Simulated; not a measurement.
Reactions of C$_{2}$H$_{10}$SiSn, SMILES `[CH3][SnH2][CH2][SiH3]`.

Isolated molecules relaxed with PBE0-D4/def2-TZVP; ΔE leaves out vibrations. CCSD(T)/CBS adds triple-zeta CCSD(T) − MP2 to the extrapolated MP2 energy (def2 sets, frozen cores). This one scheme is used for every species. DFT in def2-TZVPP. def2 core potentials past Kr. For Br, Sn outer-core shells are correlated without core-valence functions, which leaves a few kJ/mol of doubt a bond. Scalar relativity is left out up to krypton. Each species was taken in one conformer, which may not be the lowest.

```csv
reaction,CCSD(T)/CBS(def2) (kJ/mol)
`[CH3][SnH2][CH2][SiH3]` → `C[SiH2][SnH2][CH3]`,-32
`[CH3][SnH2][CH2][SiH3]` + HCl → `[CH3][SnH2][CH2]Cl` + SiH₄,?
`[CH3][SnH2][CH2][SiH3]` + `O[SiH](Br)O[SiH3]` → `[SiH3]O[SiH](Br)O[SiH3]` + `[CH3][SnH2][CH3]`,-98
`[CH3][SnH2][CH2][SiH3]` + HCl → `[SiH3][CH2][SnH2][Cl]` + CH₄,-118
```

Q: Fill in the missing values. (Estimate.)

A: Computed: `[CH3][SnH2][CH2][SiH3]` + HCl → `[CH3][SnH2][CH2]Cl` + SiH₄: +79.8 kJ/mol.

Largest T1 diagnostic: 0.012, for `C[SiH2][SnH2][CH3]`.

Wall-clock times of runs on species here: PBE0-D4/def2-TZVP relaxation (10 runs), 0.65 s to 4.5 min each. They ran on 2 to 4 threads of various AMD EPYC, Arm Neoverse and Intel Xeon processors (where recorded), plus one NVIDIA H100 GPU for 3 of the runs. Some shared hosts and GPUs; development build.
